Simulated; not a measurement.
An input meant for BiH2(OMe) (CH5BiO) (charge 0, singlet).

```yaml
crystal:
  periodic: [false, false, false]
  atoms:
    - {symbol: Bi, position_ang: [0.883474, 1.420041, 0.417935]}
    - {symbol: H, position_ang: [2.339767, 1.365334, -0.632572]}
    - {symbol: H, position_ang: [0.167905, 2.648215, -0.684421]}
    - {symbol: O, position_ang: [-0.014792, -0.174700, -0.594656]}
    - {symbol: C, position_ang: [-0.696052, -1.107958, 0.218426]}
    - {symbol: H, position_ang: [-0.037479, -1.608898, 0.944345]}
    - {symbol: H, position_ang: [-1.106385, -1.877961, -0.442763]}
    - {symbol: H, position_ang: [-1.536439, -0.664072, 0.773715]}
basis:
  gaussian: {orbitals: def2-TZVP}
hamiltonian: {xc: {name: B97}}
smearing: {width: 0.1}
output: {forces: true}
```

```sh
$ dft run in.yaml --threads 4 --pin off --events-out ev --progress --plain --max-ram 3916MiB
```

Output, abridged:

```
Error: YAML parse error: error: line 15 column 1: unknown field `smearing`, expected one of crystal, accuracy, basis, kpoints, hamiltonian, magnetization, projection, total_charge, correlation, batch, efield, external_charges, scf, relax, neb, saddle, md, ramp, phonons, dielectric, real_time, elastic, magnetic_configurations, gw, evaluate, workflow, output, checkpoint, execution
13 |   gaussian: {orbitals: def2-TZVP}
14 | hamiltonian: {xc: {name: B97}}
15 | smearing: {width: 0.1}
16 | output: {forces: true}
```

What is wrong with this run?

The input holds a key that doesn't belong there. The input was rejected before any iteration.

The calculation behind this (8 atoms in its input) lasted 0.05 s of wall time on 4 threads of Arm Neoverse V1. The host was shared with other jobs. The program was a development build.
